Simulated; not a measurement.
Geometry (Å), basis def2-TZVPD:
```xyz
4

F     -1.09388    -1.24703     0.00577
Ge     0.00000     0.00000     0.00000
F      1.62656    -0.32366    -0.03510
F     -0.53269     1.57069     0.02934
```

Output of a run of the program:

```
WARN dft: RAYON_NUM_THREADS=1 ignored (pool sized by the plan → 1); use --threads N
Functional definition: B97M-V
integrals: 0.10 GiB planned
964 factors; their error is unknown
mean field: 0.71 GiB planned
mean field evaluation 1: about -64634.0492 eV, gradient 1.1e2 eV
mean field evaluation 2: about -64561.7350 eV, gradient 2.4e2 eV
mean field evaluation 4: about -64651.1451 eV, gradient 8.0e0 eV
mean field evaluation 8: about -64651.1885 eV, gradient 1.0e-1 eV
mean field evaluation 16: about -64651.1885 eV, gradient 5.1e-5 eV
mean field -64651.18851605 eV, -2375.8873558155 hartree, gradient 5.1e-5 eV, S^2 0.000000; 0 other end points of the search recorded, 0 dependent functions left out
the calculation of the forces begins
reference -64651.18858600 eV, -2375.8873583859 hartree; 29, 29 occupied and 145, 145 virtual orbitals, 964 factors
Total energy: -64651.18858600 eV, -2375.8873583859 hartree
Atom 0 at    -1.093875    -1.247033     0.005766 Å, force     0.310457     0.353926    -0.001637 eV/Å
Atom 1 at    -0.000000    -0.000000     0.000000 Å, force     0.000076     0.000086    -0.000000 eV/Å
Atom 2 at     1.626561    -0.323659    -0.035102 Å, force    -0.461705     0.091839     0.009964 eV/Å
Atom 3 at    -0.532686     1.570692     0.029336 Å, force     0.151172    -0.445851    -0.008327 eV/Å
Dipole moment:     0.000000     0.000000    -0.000000 e Å
```

Task: Write an input that produces this run.

Result: This is not unique; one that fits is 
Input:
```yaml
crystal:
  periodic: [false, false, false]
  atoms:
    - {symbol: F, position_ang: [-1.09387531, -1.24703347, 0.00576626]}
    - {symbol: Ge, position_ang: [-0.00000000, -0.00000000, 0.00000000]}
    - {symbol: F, position_ang: [1.62656133, -0.32365871, -0.03510244]}
    - {symbol: F, position_ang: [-0.53268602, 1.57069217, 0.02933618]}
basis:
  gaussian:
    orbitals: def2-TZVPD
hamiltonian:
  xc: {name: B97M-V}
total_charge: 1
output: {forces: true}
```
